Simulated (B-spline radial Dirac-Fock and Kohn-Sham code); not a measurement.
**Fr³⁺: non-radiative channels of the 4d5/2 vacancy**

System: the Fr³⁺ ion, configuration 1s2 2s2 2p6 3s2 3p6 3d10 4s2 4p6 4d10 4f14 5s2 5p6 5d10 6s2 6p4.

The computed values come from a radial B-spline solver: one-electron (LDA, Dirac) transition rates at Dirac-Fock energies. Kinetic energies are configuration averages from the vacuum level; the two-hole energies are estimated from single-hole states.

```csv
transition,kinetic energy (eV),width (meV),share (%)
N5-N7O1,22.17,717,12.1
N5-N7O2,79.13,756,12.8
N5-N6O3,–,102,1.7
N5-N7O3,–,737,12.5
N5-N6O5,200.9,655,11.1
N5-N7O4,202.9,661,11.2
N5-N7O5,208.4,1220,20.6
N5-N7P1,245.4,132,2.2
N5-O3O5,–,90.9,1.5
N5-O5O5,407.0,94.0,1.6
```

A dash stands for an energy that rests on an unreliable hole state.

Coster-Kronig rates are the weakest part of this model and often come out 1.5 to 2.5 times too large. The listed channels hold 87 % of the non-radiative rate. Summed by principal shells, of 5.92 eV in all: NNO 84.9 %, NOO 9.2 %, NNP 5.2 %, NOP 0.7 %.
